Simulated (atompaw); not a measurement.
**Building the PAW (atompaw) potential for chlorine (PBE, non-relativistic).**

```
Element                 : chlorine
Generator               : atompaw 4.2.0.5
Type                    : PAW
Functional              : PBE
Relativity              : non-relativistic
Frozen core             : [Ne]
Valence charge          : 7
Reference configuration : 3s2 3p3 (charge +2)
Partial waves           : 3s (bound); 3s channel at -2.5 Ry; 3p (bound); 3p channel at -1.55 Ry
Local potential         : bessel scheme, radius 1.00 bohr
Core correction         : smooth core density matched at 1.30 bohr
Augmentation charge     : besselshape compensation charge, radius 1.20 bohr; PAW radius 1.55 bohr; waves and projectors: bloechl
```

All-electron outer shells of the reference configuration (PBE, non-relativistic, ld1.x):

```tsv
shell	level (eV)	outermost node (bohr)	outermost maximum (bohr)
3s	-44.72	0.56	1.26
3p	-31.69	0.53	1.36
```

Does this generation succeed?

No. atompaw 4.2.0.5 stopped with "atompaw: The overlap operator has at least one negative eigenvalue!": the overlap operator built from these waves and projectors is not positive definite.

Cost: the atompaw run behind this lasted 0.14 s of wall time on one thread (processor not recorded).
